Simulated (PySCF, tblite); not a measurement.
Isomers of C4H9NOSi. Computed values, GFN2-xTB/tblite, gas phase, harmonic and unscaled. Errors from tens to a few hundred cm⁻¹ against measured bands are possible. Modes of hydrogen on silicon can be 10 to 20 % off. One conformer each.

Electronic energies: PBE0/pcSseg-1 single points on the GFN2-xTB geometries (PySCF, gas phase).

```
              SMILES  electronic energy, lowest = 0 (kcal/mol)
    C=CCNC(=O)[SiH3]                                      39.2
O=C[C@@H]1CN[SiH2]C1                                      18.2
    C=C[SiH2]NC(C)=O                                      11.2
      C=CC[SiH2]NC=O                                      15.3
    C=NC(=C)O[SiH2]C                                      29.5
 C=N[C@H]1CC[SiH2]O1                                      19.4
     O=CN1CCC[SiH2]1                                       0.0
```

Task: How do GFN2-xTB zero-point energies change the relative energies?

Result: 
```csv
SMILES,ZPE (kcal/mol),of it from modes above 1550 cm⁻¹,electronic (kcal/mol),"with ZPE, lowest = 0 (kcal/mol)",lowest mode (cm⁻¹),rings
O=CN1CCC[SiH2]1,78.2,38.6,0.0,0.0,81,1
C=C[SiH2]NC(C)=O,75.4,42.5,11.2,8.4,38,0
C=CC[SiH2]NC=O,75.7,42.3,15.3,12.8,40,0
O=C[C@@H]1CN[SiH2]C1,77.3,39.0,18.2,17.3,58,1
C=N[C@H]1CC[SiH2]O1,77.6,38.9,19.4,18.8,95,1
C=NC(=C)O[SiH2]C,74.5,41.9,29.5,25.8,44,0
C=CCNC(=O)[SiH3],73.9,41.2,39.2,34.9,21,0
```

The zero-point energies span 4.3 kcal/mol, from `C=CCNC(=O)[SiH3]` to `O=CN1CCC[SiH2]1`. The order is unchanged.

Task: And how do the electronic energies of GFN2-xTB itself compare?

Result: `O=CN1CCC[SiH2]1` 0.0; `C=C[SiH2]NC(C)=O` 27.1; `C=CC[SiH2]NC=O` 31.3; `O=C[C@@H]1CN[SiH2]C1` 25.9; `C=N[C@H]1CC[SiH2]O1` 8.9; `C=NC(=C)O[SiH2]C` 25.4; `C=CCNC(=O)[SiH3]` 48.8 kcal/mol, lowest = 0. Against the energies above, taken from the same isomer `O=CN1CCC[SiH2]1`, the largest difference is 16.0 kcal/mol.

Task: What do entropy and thermal enthalpy add at 298.15 K and 1 bar (rigid rotor, harmonic oscillator, one conformer each)?

Result: 
```csv
SMILES,point group,symmetry number,S (cal/(mol K)),H − H(0) (kcal/mol),ZPE + H − H(0) − TS (kcal/mol)
O=CN1CCC[SiH2]1,C1,1,86.2,5.50,58.0
C=C[SiH2]NC(C)=O,C1,1,98.6,6.82,52.8
C=CC[SiH2]NC=O,C1,1,96.8,6.56,53.3
O=C[C@@H]1CN[SiH2]C1,C1,1,88.2,5.70,56.7
C=N[C@H]1CC[SiH2]O1,C1,1,85.1,5.39,57.6
C=NC(=C)O[SiH2]C,C1,1,97.6,6.73,52.1
```

Not tabulated: `C=CCNC(=O)[SiH3]` (lowest mode only 21 cm⁻¹).

Wall time of the runs with 16 atoms in the input: PBE0/pcSseg-1 NMR shielding in PySCF (7 runs), 20 s to 1.7 min each. They ran on one thread of various Arm Neoverse and Intel Xeon processors. The times give a sense of scale. The hosts were shared with other jobs, which can slow a run.
